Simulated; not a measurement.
Cost against result

Saddle point of CH₈BNO₂, closed shell (BH₃O₂ ([OH][BH][OH]) + CH₅N ([CH3][NH2]) → CH₆BNO₂ ([CH3][NH][B]([OH])[OH]) + H₂; bonds formed: H2–H5; dative contacts that become bonds: B1–N6; bonds broken: B1–H2, H5–N6), PBE0-D4/def2-TZVP structure:

```csv
atom,x (Å),y (Å),z (Å)
B1,-0.2104,-0.7224,0.6043
H2,0.3790,-1.7387,-0.3718
O3,0.2157,-1.0437,1.8836
O4,-1.5829,-0.6964,0.3581
H5,0.8862,-0.8243,-0.4569
N6,0.7287,0.3816,0.0059
C7,0.2081,1.3693,-0.9157
H8,-0.3877,-1.6583,2.3055
H9,-1.8212,-0.6785,-0.5685
H10,1.3808,0.7436,0.6894
H11,-0.5095,2.0460,-0.4433
H12,1.0171,1.9584,-1.3510
H13,-0.3039,0.8636,-1.7397
```

Barriers are electronic and count from the start structure reached by relaxing down the imaginary mode.

Basis: as named in each row; cores frozen in the correlated methods. B3LYP uses VWN-RPA correlation. Extrapolation: Hartree–Fock as exp(−7.88 √X), correlation as X^−2.97.

Times are rough, for one single point on 8 threads of a shared host (Oxide Virtual Turin-like).

The estimate by CCSD(T) at an estimated basis limit (MP2 extrapolated from triple and quadruple zeta, plus CCSD(T) − MP2 in triple zeta) is 1.829 eV.

```tsv
method	basis	time (s)	barrier (eV)	method less estimate
HF	STO-3G	under 1	3.116	1.288
PBE-D4	STO-3G	under 1	1.650	-0.179
SPW92	def2-SVP	under 1	1.153	-0.675
B3LYP-D4	6-31G	1	1.903	0.074
PBE-D4	def2-SVP	1	1.302	-0.527
PBE0-D4	def2-SVP	1	1.490	-0.339
SPW92	def2-TZVPP	2	1.325	-0.504
PBE-D4	def2-TZVPP	2	1.461	-0.368
BLYP-D4	def2-TZVPP	2	1.561	-0.268
PBE0-D4	def2-TZVPP	3	1.614	-0.215
B3LYP-D4	def2-TZVPP	3	1.680	-0.149
BHLYP-D4	def2-TZVPP	3	1.869	0.040
wB97M-V	def2-SVP	3	1.571	-0.258
CAM-B3LYP-D4	def2-TZVPP	3	1.746	-0.083
r2SCAN-D4	def2-TZVPP	3	1.565	-0.264
r2SCAN0-D4	def2-TZVPP	4	1.675	-0.154
RPA on PBE	def2-TZVPP	5	1.840	0.011
B97M-V	def2-TZVPP	5	1.614	-0.215
PBE-QIDH	def2-TZVPP	5	1.762	-0.067
CCSD(T)	def2-SVP	6	1.775	-0.054
wB97X-V	def2-TZVPP	6	1.775	-0.054
wB97M-V	def2-TZVPP	6	1.736	-0.093
B2PLYP	def2-TZVPP	6	1.766	-0.062
MP2	def2-QZVPP	18	1.792	-0.037
CCSD(T)	def2-TZVPP	96	1.839	0.010
```

All methods are single points on the PBE0-D4 structures.

T1 diagnostic: at most 0.012.

The step is the kind of exchange with an N–H group that builds nitride films in atomic layer and chemical vapour deposition.

Labels in which every atom is bracketed show which atoms are joined, not bond orders.
